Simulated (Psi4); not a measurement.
CCl₃, charge +1, singlet, geometry from GFN2-xTB (a state made from the parent by changing its charge); CCSD/STO-3G run with Psi4.

Here is a job for Psi4.
```
memory 2 GB

molecule mol {
1 1
Cl   -1.081069   -1.259579    0.051182
C     0.000502    0.000652    0.025198
Cl    1.631838   -0.306943   -0.027559
Cl   -0.550947    1.566291   -0.032517
}

set {
  basis sto-3g
  reference rhf
}

energy('ccsd')
print_variables()
```

### Question
Write the output that Psi4 gives for this input, abridged.

### Answer

```
   => Loading Basis Set <=

    Name: STO-3G
    Role: ORBITAL
    Keyword: BASIS

         ---------------------------------------------------------
                                   SCF
               by Justin Turney, Rob Parrish, Andy Simmonett
                          and Daniel G. A. Smith
                              RHF Reference
         ---------------------------------------------------------

  ==> Geometry <==

    Molecular point group: c1
    Full point group: C1

    Geometry (in Angstrom), charge = 1, multiplicity = 1:

       Center              X                  Y                   Z               Mass
    ------------   -----------------  -----------------  -----------------  -----------------
         CL          -1.081067285333    -1.259576828993     0.051255879309    34.968852682000
         C            0.000503714667     0.000654171007     0.025271879309    12.000000000000
         CL           1.631839714667    -0.306940828993    -0.027485120691    34.968852682000
         CL          -0.550945285333     1.566293171007    -0.032443120691    34.968852682000

  Running in c1 symmetry.

  Rotational constants: A =      0.11653  B =      0.11653  C =      0.05827 [cm^-1]
  Rotational constants: A =   3493.38844  B =   3493.38611  C =   1746.79687 [MHz]
  Nuclear repulsion =  256.997836029973143

  Charge       = 1
  Multiplicity = 1
  Electrons    = 56
  Nalpha       = 28
  Nbeta        = 28

  ==> Algorithm <==

  SCF Algorithm Type is PK.
  DIIS enabled.
  MOM disabled.
  Fractional occupation disabled.
  Guess Type is SAD.
  Energy threshold   = 1.00e-08
  Density threshold  = 1.00e-08
  Integral threshold = 1.00e-12

  ==> Primary Basis <==

  Basis Set: STO-3G
    Blend: STO-3G
    Number of shells: 18
    Number of basis functions: 32
    Number of Cartesian functions: 32
    Spherical Harmonics?: true
    Max angular momentum: 1

  ==> Integral Setup <==

  Using in-core PK algorithm.
   Calculation information:
      Number of atoms:                   4
      Number of AO shells:              18
      Number of primitives:             54
      Number of atomic orbitals:        32
      Number of basis functions:        32

      Integral cutoff                 1.00e-12
      Number of threads:                 1

  Performing in-core PK
  Using 279312 doubles for integral storage.
  We computed 9984 shell quartets total.
  Whereas there are 14706 unique shell quartets.

  ==> DiskJK: Disk-Based J/K Matrices <==

[...]
  @RHF Final Energy: -1400.76339312833943
    Total Energy =                      -1400.7633931283394304
[...]
     7        -0.129705333487257    2.921e-05    0.010514    0.075018    0.075018    0.159919
     8        -0.129705880435390    6.060e-06    0.010514    0.075021    0.075021    0.159920
     9        -0.129705911657030    1.490e-06    0.010515    0.075022    0.075022    0.159920
    10        -0.129705901963402    4.184e-07    0.010515    0.075022    0.075022    0.159920
    11        -0.129705903137967    6.328e-08    0.010515    0.075022    0.075022    0.159920

    Iterations converged.

    Largest TIA Amplitudes:
             22   0        -0.0749918592
             16   1         0.0103696361
             23   2        -0.0096057669
             24   3        -0.0096057588
             18   2         0.0083548595
             17   3         0.0083548534
             21   2         0.0054996045
             20   3         0.0054995968
             19   1         0.0046641975
             24   2        -0.0043060271

    Largest TIjAb Amplitudes:
     22  22   0   0        -0.0848105755
     25  25   0   0        -0.0416005868
     26  26   0   0        -0.0416005316
     20  20   3   3        -0.0409707027
     21  21   2   2        -0.0409706982
     19  22   1   0         0.0401559129
     22  19   0   1         0.0401559129
     20  22   3   0         0.0374813449
     22  20   0   3         0.0374813449
     21  22   2   0         0.0374813292

    SCF energy       (wfn)                    = -1400.763393128339430
    Reference energy (file100)                = -1400.763393128339885

    Opposite-spin MP2 correlation energy      =   -0.089249292271472
    Same-spin MP2 correlation energy          =   -0.027948558038547
    Singles MP2 correlation energy            =   -0.000000000000000
    MP2 correlation energy                    =   -0.117197850310020
      * MP2 total energy                      = -1400.880590978649934

    Opposite-spin CCSD correlation energy     =   -0.104202272698207
    Same-spin CCSD correlation energy         =   -0.025503630439760
    Singles CCSD correlation energy           =    0.000000000000000
    CCSD correlation energy                   =   -0.129705903137967
      * CCSD total energy                     = -1400.893099031477959

  Variable Map:
  ----------------------------------------------------------------------------
[...]
  Array Variable Map:
  ----------------------------------------------------------------------------
[...]
[...]
```
